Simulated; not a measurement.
All-electron atom: Bk77+ in [Ar] 3d2.

Method: non-relativistic Kohn-Sham, LDA (Slater exchange, Perdew-Wang correlation), spin-unpolarised, spherical densities, point nucleus; relativity is left out, which matters for an element this heavy; computed with a radial shooting solver on a logarithmic mesh with Libxc functionals.

Energy parts (hartree):
total: -22043.4007
kinetic: 22041.2186
electron-nucleus: -46009.2664
Hartree: 2144.2496
exchange-correlation: -219.6026

Orbitals (lengths in bohr, moments of r in powers of bohr; <r^-3> diverges for s and p1/2; r(max) is where P^2 peaks):
orbital  occ.  eigenvalue (hartree)  <r^-3>       <r^4>   r(max)      <r>
1s          2             -4355.423       -   2.649e-07  0.01035  0.01559
2s          2             -951.5187       -  0.00003940  0.05572  0.06458
2p          6             -931.7842   33650  0.00002423  0.04307  0.05440
3s          2             -385.9091       -    0.001003   0.1453   0.1523
3p          6             -377.7357    8799   0.0008391   0.1354   0.1433
3d          2             -364.4015    1627   0.0004911   0.1040   0.1227

The highest occupied level is 3d at -9915.9 eV. Virial ratio -V/T = 2.00010.

The run behind this needed 0.06 s on one thread (processor not recorded).
